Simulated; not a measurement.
Start from `F[SiH2][CH2][SnH2][F]` and change one atom or group to get `[CH3][AlH][CH2][SiH2]F`.

PBE0-D4/def2-TZVP geometries, multiplicity 1. Each molecule was computed in one conformer, which needn't be the lowest.

Elements past krypton have def2 core potentials.

| property | `F[SiH2][CH2][SnH2][F]` |
| --- | --- |
| HOMO–LUMO gap (ωB97M-V/def2-TZVPP) / eV | 11.66 |
| HOMO energy (B3LYP/def2-TZVPP) / eV | -8.59 |
| HOMO–LUMO gap (PBE0/def2-TZVPP) / eV | 7.98 |
| LUMO energy (PBE0/def2-TZVPP) / eV | -0.84 |
| HOMO energy (PBE0/def2-TZVPP) / eV | -8.82 |
| HOMO–LUMO gap (B3LYP/def2-TZVPP) / eV | 7.50 |

(1) What does the change do to each property? (Estimate.)

Results:

(1) Computed: 
```json
{"property": "HOMO–LUMO gap (ωB97M-V/def2-TZVPP) / eV", "`[CH3][AlH][CH2][SiH2]F`": "10.66", "shift": "-1.00"}
{"property": "HOMO energy (B3LYP/def2-TZVPP) / eV", "`[CH3][AlH][CH2][SiH2]F`": "-7.91", "shift": "0.68"}
{"property": "HOMO–LUMO gap (PBE0/def2-TZVPP) / eV", "`[CH3][AlH][CH2][SiH2]F`": "6.85", "shift": "-1.13"}
{"property": "LUMO energy (PBE0/def2-TZVPP) / eV", "`[CH3][AlH][CH2][SiH2]F`": "-1.30", "shift": "-0.46"}
{"property": "HOMO energy (PBE0/def2-TZVPP) / eV", "`[CH3][AlH][CH2][SiH2]F`": "-8.15", "shift": "0.67"}
{"property": "HOMO–LUMO gap (B3LYP/def2-TZVPP) / eV", "`[CH3][AlH][CH2][SiH2]F`": "6.40", "shift": "-1.10"}
```

With PBE0 the HOMO rises by 0.67 eV and the LUMO falls by 0.46 eV, so the gap narrows by about 1.13 eV. PBE moves the HOMO by 0.63 eV and ωB97M-V by 0.61 eV.

B3LYP here is the variant with VWN-RPA as its local correlation; programs differ in this.

Positive LUMOs are unbound, so they and the gaps depend on the basis.

Wall times of runs on species here (11 to 13 atoms): PBE0-D4/def2-TZVPP single point (2 runs), 4.2 to 6 s each on 2 to 4 threads; wB97M-V/def2-TZVPP single point (2 runs), 17 to 21 s each on 2 to 4 threads; PBE0-D4/def2-TZVP relaxation (2 runs), 38 to 76 s each on 2 to 4 threads, plus one NVIDIA H100 GPU for one of the runs. They ran on AMD EPYC 7R13 or Arm Neoverse V1. The hosts and some GPUs were shared, and the program was a development build.
